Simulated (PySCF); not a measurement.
Electrostatic solvation of a mixed set.

Computed with PySCF at wB97X-D/pcSseg-2, non-relativistic, each on one gas-phase PBE0-D3(BJ)/def2-TZVP geometry that isn't relaxed in the solvent. The solvent is an IEF-PCM continuum (van der Waals radii × 1.2). Specific hydrogen bonds and non-electrostatic terms are outside this model.

Question: Order them by E(solvent) − E(gas) in chloroform (ε = 4.711), most negative first (kJ/mol).
A. `Cc1ccncc1` (4-methylpyridine)
B. 2-methylpyridine, `Cc1ccccn1`
C. fluorine oxoborane (`O=BF`)
D. `[CH:1]#[C:2][CH2:3][CH2:4][CH2:5][C:6]#[N:7]` with C2–C3–C4–C5 62°, C3–C4–C5–C6 63°
E. `C[N+](C)(C)[AlH3-]` (trimethylamine-alane)
F. F3Si(SH), `F[Si](F)(F)S`

Answer: E (-27.1), D (-26.2), A (-15.2), B (-13.5), C (-12.0), F (-10.6).

| SMILES | charge | ΔE (kJ/mol) | polarisation term (kJ/mol) | HOMO shift (eV) | dipole gas (D) | dipole solvent (D) | atoms |
| --- | --- | --- | --- | --- | --- | --- | --- |
| C[N+](C)(C)[AlH3-] | 0 | -27.1 | -30.7 | -0.39 | 5.28 | 6.30 | 17 |
| C#CCCCC#N | 0 | -26.2 | -30.1 | +0.11 | 3.94 | 4.76 | 14 |
| Cc1ccncc1 | 0 | -15.2 | -17.6 | -0.09 | 2.82 | 3.60 | 14 |
| Cc1ccccn1 | 0 | -13.5 | -15.5 | +0.01 | 1.97 | 2.60 | 14 |
| O=BF | 0 | -12.0 | -13.3 | -0.11 | 2.20 | 2.53 | 3 |
| F[Si](F)(F)S | 0 | -10.6 | -11.5 | +0.22 | 1.57 | 1.86 | 6 |

Over the 6 neutral species the correlation coefficient of ΔE with the squared gas-phase dipole is -0.93. The polarisation term is half the interaction of the solute with the induced surface charges.

wB97X-D is run here without its empirical dispersion term; that term would change no orbital, density or response property at a fixed geometry.

Cost: 12 timed runs behind this (wB97X-D/pcSseg-2 NMR shielding; inputs of 3 to 17 atoms) took 2.5 s to 1.7 min of wall time each (median 59 s), on one thread of various AMD EPYC, Arm Neoverse and Intel Xeon processors. The hosts were shared, so the times are rough.
